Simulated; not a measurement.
An input meant for K5H6 (charge 0, doublet; atoms displaced at random, 0.08 Å in each coordinate).

```yaml
crystal:
  periodic: [false, false, false]
  atoms:
    - {symbol: K, position_ang: [1.570421, -2.534020, -0.802520]}
    - {symbol: K, position_ang: [-2.909157, -0.545383, -0.658160]}
    - {symbol: K, position_ang: [2.909216, 0.507738, -0.166180]}
    - {symbol: K, position_ang: [-1.525921, 2.637101, -0.115728]}
    - {symbol: K, position_ang: [0.027931, -0.342115, 1.754212]}
    - {symbol: H, position_ang: [2.252219, -1.217381, 1.418882]}
    - {symbol: H, position_ang: [-2.310119, 0.822766, 1.743959]}
    - {symbol: H, position_ang: [-3.128950, 1.645765, -1.842794]}
    - {symbol: H, position_ang: [3.222202, -1.049397, -2.049545]}
    - {symbol: H, position_ang: [-0.926807, -1.995734, -0.079538]}
    - {symbol: H, position_ang: [-0.976807, -2.045734, -0.129538]}
basis:
  gaussian: {orbitals: pcseg-2}
magnetization: {spin_polarized: true, initial_magnetization: 1}
hamiltonian: {xc: {name: SVWN5}}
output: {forces: true}
```

```sh
$ dft run in.yaml --threads 4 --pin off --events-out ev --progress --plain --max-ram 4787MiB
```

Shortened log:

```
Functional definition: SVWN5
2147 factors; their error is unknown
mean field evaluation 1: about -81352.7315 eV, gradient 3.3e1 eV
mean field evaluation 2: about -81332.3532 eV, gradient 4.4e1 eV
mean field evaluation 4: about -81361.0956 eV, gradient 4.0e0 eV
mean field evaluation 8: about -81361.3408 eV, gradient 3.3e-1 eV
mean field evaluation 16: about -81361.2151 eV, gradient 9.1e-4 eV
mean field evaluation 32: about -81355.3238 eV, gradient 1.2e1 eV
mean field -81361.21508615 eV, -2989.9695058037 hartree, gradient 2.6e-5 eV, S^2 0.750572; 6 other end points of the search recorded, 0 dependent functions left out
reference -81361.21516913 eV, -2989.9695088531 hartree; 51, 50 occupied and 198, 199 virtual orbitals, 2147 factors
Total energy: -81361.21516913 eV, -2989.9695088531 hartree
Atom 0 at     1.570421    -2.534020    -0.802520 Å, force     0.608550     0.133189    -0.201351 eV/Å
Atom 1 at    -2.909157    -0.545383    -0.658160 Å, force    -0.343335     0.615716    -0.047753 eV/Å
Atom 2 at     2.909216     0.507738    -0.166180 Å, force     0.382152     0.283633    -0.260977 eV/Å
Atom 3 at    -1.525921     2.637101    -0.115728 Å, force    -0.215929     0.030617    -0.077543 eV/Å
Atom 4 at     0.027931    -0.342115     1.754212 Å, force    -0.237941     0.282717     0.626629 eV/Å
Atom 5 at     2.252219    -1.217381     1.418882 Å, force    -0.237970    -0.327950    -0.188702 eV/Å
Atom 6 at    -2.310119     0.822766     1.743959 Å, force     0.212667    -0.326218    -0.430359 eV/Å
Atom 7 at    -3.128950     1.645765    -1.842794 Å, force     0.159173    -0.265870     0.277091 eV/Å
Atom 8 at     3.222202    -1.049397    -2.049545 Å, force    -0.301605    -0.248524     0.246562 eV/Å
Atom 9 at    -0.926807    -1.995734    -0.079538 Å, force  1089.907830  1090.377122  1089.952148 eV/Å
Atom 10 at    -0.976807    -2.045734    -0.129538 Å, force -1089.933592 -1090.554432 -1089.895745 eV/Å
Dipole moment:    -0.306473    -1.106627     0.644862 e Å
```

In this input one atom was put on top of another. The calculation finished and met its thresholds. The result belongs to that input, not to the species as meant.

The run behind this (11 atoms in its input) took 13 s of wall time on 4 threads of Arm Neoverse V1. The host was shared with other jobs. The program was a development build.
